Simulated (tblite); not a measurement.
Compound: PF2I.
SMILES: `FP(F)I`

Computed with GFN2-xTB (tblite): harmonic, unscaled wavenumbers at the GFN2-xTB geometry, gas phase. The method is semi-empirical: single wavenumbers can be off by several per cent or more.

Harmonic wavenumbers (cm⁻¹): 200.7, 210.8, 358.8, 417.2, 712.3, 767.3.

A = 7424, B = 1522, C = 1377 MHz; mass 195.875 u (most abundant isotopes); point group Cs, symmetry number 1.

What is the zero-point energy?

½Σν̃ = 1334 cm⁻¹ = 15.95 kJ/mol.

Give the ideal-gas entropy at 500 K and 1 bar in the rigid-rotor, harmonic-oscillator model (classical rotation).

Translation 185.42, rotation 121.20, vibration 48.18: S = 354.8 J/(mol K).

And Cp and H(500 K) − H(0)?

Cp = 75.96 J/(mol K), of which vibrations give 42.70 (their classical limit is 6 R = 49.9); H(500 K) − H(0) = 29.64 kJ/mol without the zero-point energy, 13.01 from vibrations.

Which modes carry the vibrational entropy at 500 K?

200.7 cm⁻¹: 12.99; 210.8 cm⁻¹: 12.60; 358.8 cm⁻¹: 8.41; 417.2 cm⁻¹: 7.28; 712.3 cm⁻¹: 3.67; 767.3 cm⁻¹: 3.24 J/(mol K).

What must be added to the electronic energy to get the Gibbs energy at 500 K and 1 bar?

ZPE + [H(500 K) − H(0)] − T·S = 15.95 + 29.64 − 177.40 = -131.81 kJ/mol.

How do the functions run with temperature in this model?

| T (K) | S (J/(mol K)) | Cp (J/(mol K)) | H − H(0) (kJ/mol) | G − H(0) (kJ/mol) | ln q(vib) |
| --- | --- | --- | --- | --- | --- |
| 50 | 230.4 | 34.9 | 1.68 | -9.84 | 0.01 |
| 100 | 257.1 | 43.7 | 3.63 | -22.08 | 0.11 |
| 298.15 | 317.5 | 67.4 | 15.02 | -79.65 | 1.32 |
| 373.15 | 333.2 | 71.7 | 20.25 | -104.07 | 1.84 |
| 750 | 386.4 | 79.6 | 49.17 | -240.65 | 4.09 |
| 1000 | 409.6 | 81.1 | 69.29 | -340.28 | 5.28 |

q(vib) and H(0) count from the zero-point level.

Hindered rotation and anharmonicity are outside this model.

The GFN2-xTB harmonic vibrations run behind this (4 atoms in its input) needed 0.06 s (wall time) on one thread of Intel Xeon Platinum 8375C. The host was shared, so the time is rough.
